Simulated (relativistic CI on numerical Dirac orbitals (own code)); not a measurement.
What each ingredient does to the levels of Pu²⁺

Base calculation: Dirac-Coulomb-Breit CI, separate exchange-only KLI orbitals for each configuration, model QED, valence Slater integrals scaled by 0.85, P86 correlation energy added to each configuration.

Configurations in the expansion (outside the closed core [Rn]): 5f⁶, 5f⁵7s, 5f⁵6d, 5f⁴7s7p, 5f⁵8s, 5f⁵9s, 5f⁴7s², 5f³6d7s², 5f³7s²8s, 5f³7s²9s. Double excitations out of closed p, d and f shells are left out; levels of such configurations are missing from the list, as are those of other unlisted configurations, and high levels can miss mixing partners.

Variants: (1) valence Slater integrals scaled by 0.75; (2) self-excluded LDA correlation estimate; (3) QED terms removed; (4) one mean potential for all configurations. Shifts of the energy above 5f⁶ ⁷F0, in cm⁻¹, for the lowest level and the first level of each name with at least 55 % of one term (blank where a level changes its place among those of its configuration and J or its character, or is not in the variant):

```tsv
Level	Base	Δ(1)	Δ(2)	Δ(3)	Δ(4)
5f⁶ ⁷F0	0.0	0.0	0.0	0.0	0.0
5f⁶ ⁷F1	1602.9	+318.0	0.0	-16.6	-435.0
5f⁶ ⁷F2	3409.9	+484.3	0.0	-29.5	-775.6
5f⁵6d ⁷K°4	3853.0	+692.2	+84.1	-147.7	+1171.6
5f⁶ ⁷F3	5142.8	+532.9	0.0	-38.3	-1005.7
5f⁵6d ⁷K°5	6604.1	+839.8	+84.0	-163.3	+1336.1
5f⁶ ⁷F4	6741.7	+507.1	0.0	-44.2	-1151.0
5f⁶ ⁷F5	8167.2	+416.8	0.0	-47.3	-1218.8
5f⁶ ⁷F6	9307.9	+207.7	0.0	-45.9	-1168.0
5f⁵6d ⁷K°6	9360.6	+898.7	+84.0	-176.1	+1464.2
5f⁵6d ⁷F°0	11287.2	+94.4	+92.2	-164.9	+1348.4
5f⁵6d ⁷K°7	12009.5	+840.8	+84.0	-185.2	+1545.6
5f⁵6d ⁷G°1	13290.7	-22.6	+85.1	-162.5	+1344.2
5f⁵6d ⁷G°2	13811.4		+88.9		+1405.0
```

For a near-neutral ion this model can misplace configurations by up to about 10,000 cm⁻¹ (more where the count of f electrons changes) and terms by 10 to 25 % of their spread. Rates follow the energies as ν³ (E1, M1) or ν⁵ (E2), so they and the lifetimes can be off by large factors. The fine structure of a lone outer electron comes out too small, for d and f at times inverted, and misplaced configurations move strength between like terms.

Ionisation energy from the two ground configurations alone: base 20.28 eV; valence Slater integrals scaled by 0.75 20.21 eV; self-excluded LDA correlation estimate 20.51 eV; QED terms removed 20.26 eV. The NIST ASD value (semi-empirical) is 21.1 eV. The gap of more than 2 % comes from missing correlation, or from a tabulated value that is itself an estimate.

LS names give the leading component of a level, which can be under half, so a name can repeat, a term be missing and a line seem to break the LS rules.

Timing: 5 timed runs behind this took 6.1 to 8.4 s of wall time each (median 7.6 s), on one thread of Intel Xeon Platinum 8488C (Sapphire Rapids). The hosts were shared, so the times are rough.
